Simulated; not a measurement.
Trial structure: FeH3, multiplicity 4.

```xyz
4

Fe    -0.0486     0.0179     0.0337
H      1.6447     0.0240    -0.0120
H     -0.7908     1.3918    -0.0120
H     -0.8052    -1.4338    -0.0096
```
Charge 0, spin multiplicity 4.

Problem. Describe the outcome of relaxing it with B3LYP (VWN5)/def2-TZVP, unrestricted.

Solution. After 14 energy evaluations the energy has fallen by 34.5 kcal/mol and it rearranges, with H4, Fe1 and the midpoint of H2–H3 ending in a line; an H2 unit (H2–H3 0.81 Å) sits side-on at Fe1. Against the intended bonding: Newly counted as bonds: H2–H3 (2.79 → 0.81 Å). The end point (C2v): minimum.

Final distances Fe1–H2 1.757 Å, Fe1–H3 1.757 Å, Fe1–H4 1.598 Å; angles at Fe1 27, 167, 167°.

No other multiplicity that converged ends lower. At the end point <S²> = 3.79. Bonds are judged by distance (1.2 times the sum of covalent radii, 1.32 for bridging hydrogen, 1.5 where pieces are held stiffly; atoms across a flat four-ring of two O, N, S or halogen bridges, and doubly bridged s-block atoms, are not joined).
